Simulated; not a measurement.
Polarisability of the astatine ion At+, [Hg] 6p4, at imaginary frequency. Method: scalar-relativistic Kohn-Sham, exchange-only LDA, spin-unpolarised, spherical densities, finite nucleus; Fermi nuclear charge, rms radius 5.5391 fm; computed with a radial shooting solver on a logarithmic mesh with Libxc functionals. Response by self-consistent Sternheimer equations with the Hartree and adiabatic exchange-only LDA kernel, the relativistic mass of each level held fixed and spin-orbit coupling left out.

| w (hartree) | alpha1(iw) (bohr^3) |
|---|---|
| 0.00266 | 25.78 |
| 0.0143 | 25.75 |
| 0.0360 | 25.62 |
| 0.0697 | 25.18 |
| 0.118 | 24.15 |
| 0.186 | 22.16 |
| 0.280 | 19.03 |
| 0.413 | 15.01 |
| 0.605 | 10.79 |
| 0.892 | 7.116 |
| 1.35 | 4.366 |
| 2.12 | 2.476 |
| 3.59 | 1.218 |
| 6.94 | 0.4536 |
| 17.5 | 0.1062 |

Static values: alpha1 = 25.78 bohr^3 (3.820 angstrom^3; uncoupled 42.37). C6 = 261.5, triple-dipole C9 = 4736 atomic units. One-pole (London) frequency 4 C6 / (3 alpha1^2) = 0.525 hartree, against 0.495 for minus the highest occupied eigenvalue.

The run behind this took 1.1 s (wall time) on one thread (processor not recorded).
